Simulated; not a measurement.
A CCSD(T) single point on `CC#[N+][AlH3-]`.

```yaml
crystal:
  periodic: [false, false, false]
  atoms:
    - {symbol: C, position_ang: [-0.999485, 1.544275, -1.216615]}
    - {symbol: C, position_ang: [-0.344544, 0.533473, -0.424361]}
    - {symbol: N, position_ang: [0.175329, -0.267746, 0.204018]}
    - {symbol: Al, position_ang: [1.099639, -1.682268, 1.317887]}
    - {symbol: H, position_ang: [-1.498882, 2.258542, -0.560028]}
    - {symbol: H, position_ang: [-1.738390, 1.077149, -1.869667]}
    - {symbol: H, position_ang: [-0.261072, 2.068992, -1.824979]}
    - {symbol: H, position_ang: [0.538134, -2.991143, 0.588623]}
    - {symbol: H, position_ang: [0.490976, -1.317101, 2.751959]}
    - {symbol: H, position_ang: [2.621295, -1.275272, 1.036162]}
basis:
  gaussian: {orbitals: def2-SVP}
correlation: {method: ccsd_t}
```

```sh
$ dft run in.yaml --threads 2 --pin off --events-out ev --progress --plain
```

Log, shortened:

```
Functional definition: HF
906 factors; integrals over basis functions are off by at most 8.9e-4 eV
mean field evaluation 1: about -10212.9243 eV, gradient 2.9e1 eV
mean field evaluation 2: about -10212.9317 eV, gradient 2.9e1 eV
mean field evaluation 4: about -10215.4266 eV, gradient 3.9e0 eV
mean field evaluation 8: about -10215.4888 eV, gradient 1.6e-4 eV
mean field -10215.48881127 eV, -375.4122895071 hartree, gradient 1.3e-6 eV, S^2 0.000000; 0 other end points of the search recorded, 0 dependent functions left out
8 core orbitals not correlated: weight in the atoms' cores, before any rotation towards them, 1.000 or more for the frozen orbitals, at most 0.000 for the correlated occupied ones
reference -10215.48881127 eV, -375.4122895071 hartree; 11, 11 occupied and 71, 71 virtual orbitals, 906 factors
second order -13.70634786 eV of doubles, -0.00000000 eV of singles
cycle   1  -14.23605827 eV  change   -5.3e-1 eV  update   1.0e-1
cycle   2  -14.74693474 eV  change   -5.1e-1 eV  update   3.1e-2
cycle   3  -14.86053019 eV  change   -1.1e-1 eV  update   1.4e-2
cycle   4  -14.86100699 eV  change   -4.8e-4 eV  update   4.0e-3
cycle   5  -14.86429174 eV  change   -3.3e-3 eV  update   1.6e-3
cycle   6  -14.86451004 eV  change   -2.2e-4 eV  update   3.6e-4
cycle   7  -14.86450775 eV  change    2.3e-6 eV  update   1.5e-4
cycle   8  -14.86457548 eV  change   -6.8e-5 eV  update   4.2e-5
cycle   9  -14.86457305 eV  change    2.4e-6 eV  update   1.4e-5
perturbative correction -0.49229665 eV, -0.0180915682 hartree
Total energy: -10230.84568097 eV, -375.9766440592 hartree
```

It took 1.9 s on 2 threads of a server CPU on a shared host, with 0.34 GiB of host memory at the peak.

Correlation energy per correlated electron: -0.698 eV. T1 diagnostic: 0.0122.
